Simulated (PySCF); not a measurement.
Method: PySCF with B3LYP-D3(BJ)/def2-TZVP // PBE0-D3(BJ)/def2-SVP. Isolated molecules, 0 K electronic values unless said otherwise. One relaxed conformer stands for a flexible species; it need not be the lowest. B3LYP has the VWN-RPA correlation part, as in Gaussian. Delta-SCF ions had no search for a lower state. 

Reference species (SMILES): `[Cl][Ge]([Cl])([Cl])[Cl]` (neutral, multiplicity 1).

- vertical ionisation energy (Delta-SCF) = 11.46 eV
- S1 oscillator strength = 0.000
- HOMO = -9.36 eV

After one change: the vertical ionisation energy (Delta-SCF) falls by 1.09 eV; the S1 oscillator strength hardly moves; the HOMO goes up by 0.99 eV.

Q: What was changed between the two runs? The new species is one of these.
A. `C[O][Ge]([Cl])([Cl])[Cl]`
B. `C[O][Ge]([Cl])([Cl])[O]C` (C–O–Ge–Cl torsion 58°, Cl–Ge–O–C torsion 58°)
C. `C[O][Ge]([Cl])([O]C)[O]C`

A: B, `C[O][Ge]([Cl])([Cl])[O]C` (C–O–Ge–Cl torsion 58°, Cl–Ge–O–C torsion 58°)
